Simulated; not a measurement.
The numbers below are computed, except where a source is named.
Valence configurations of U+ (all share [Rn]). Level of theory: Dirac Kohn-Sham, BLYP, spin-unpolarised, spherical densities, point nucleus; open shells fill j = l - 1/2 first (a radial shooting solver on a logarithmic mesh with Libxc functionals). Energies are relative to 5f3 7s2; eigenvalues in eV.

valence              E (eV)  e(5f5/2)  e(6d3/2)  e(7p1/2)  e(7s1/2)
5f3 7s2               0.000   -10.566         -         -    -9.794
5f2 6d1 7s2           2.754   -13.816    -9.937         -   -10.302
5f1.5 6d1 7s2 7p0.5   6.899   -16.816   -11.344    -7.307   -11.123
5f3 6d2               2.395    -7.957    -7.184         -         -
5f3 6d0.5 7s1.5       0.491    -9.862    -8.433         -    -9.492
5f3 7p2               6.950   -12.364         -    -7.275         -
5f3 6d1 7s1           1.057    -9.191    -7.995         -    -9.199
5f2 7s2 7p1           6.392   -16.336         -    -7.599   -11.457
5f1 6d2 7s2           7.837   -17.306   -10.984         -   -10.758
5f2 6d2 7p1           6.745   -13.203    -9.684    -6.733         -

NIST lists [Rn] 5f3 7s2 as the ground configuration; this level of theory agrees among the configurations tried. The energies are those of spherical spin-averaged densities, not of single terms.

Timing: 10 timed runs behind this took 0.28 to 0.31 s of wall time each (median 0.29 s), on one thread (processor not recorded).
